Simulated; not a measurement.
Reactions of C$_{2}$H$_{7}$MgN, SMILES `C[N](C)[MgH]`.

Calculated with an electronic-structure code (gas phase, PBE0-D4/def2-TZVP geometries, no zero-point term in ΔE). CCSD(T)/CBS adds triple-zeta CCSD(T) − MP2 to the extrapolated MP2 energy (def2 sets, frozen cores). This one scheme is used for every species, atoms too. Open shells (•) are unrestricted, without spin–orbit coupling. Spin–orbit coupling would lower the free atoms: a little for C. Bonds to Br, Mg are less sure, by a few kJ/mol each and by 10 to 20 or more in all where they break to atoms, as the def2 sets lack core-valence functions. Scalar relativity is left out up to krypton.

Q: Order these by ΔE at CCSD(T)/CBS, lowest first. (Best estimate.)
A. `C[N](C)[MgH]` → 2 C• + 7 H• + Mg (atom) + N•
B. `C[N](C)[MgH]` + H₂S → `[MgH][SH]` + dimethylamine
C. `C[N](C)[MgH]` + NH₃ → `[NH2][MgH]` + dimethylamine
D. `C[N](C)[MgH]` + CH₃OH → `C[O][MgH]` + dimethylamine
E. `C[N](C)[MgH]` → `[MgH]`• + `C[N]C`•
F. `C[N](C)[MgH]` + HBr → `[MgH][Br]` + dimethylamine
G. `C[N](C)[MgH]` + HCl → `[MgH][Cl]` + dimethylamine
H. `C[N](C)[MgH]` → `[MgH2]` + `C=NC`

A: F (-166.3 kJ/mol), G (-157.7 kJ/mol), B (-86.9 kJ/mol), D (-77.1 kJ/mol), C (-10.4 kJ/mol), H (+160.7 kJ/mol), E (+319.5 kJ/mol), A (+3662.6 kJ/mol).

Largest T1 diagnostic: 0.014, for `C[N]C`•.

Wall-clock times of runs on species here (2 to 11 atoms): PBE0-D4/def2-TZVP relaxation (16 runs), 0.6 to 23 s each; PBE0-D4/def2-TZVP vibrational analysis (16 runs), 1.5 to 82 s each. They ran on 2 to 4 threads of AMD EPYC 7R13 or Intel Xeon Platinum 8488C (where recorded). Some hosts were shared, so the times are rough. The program was a development build.
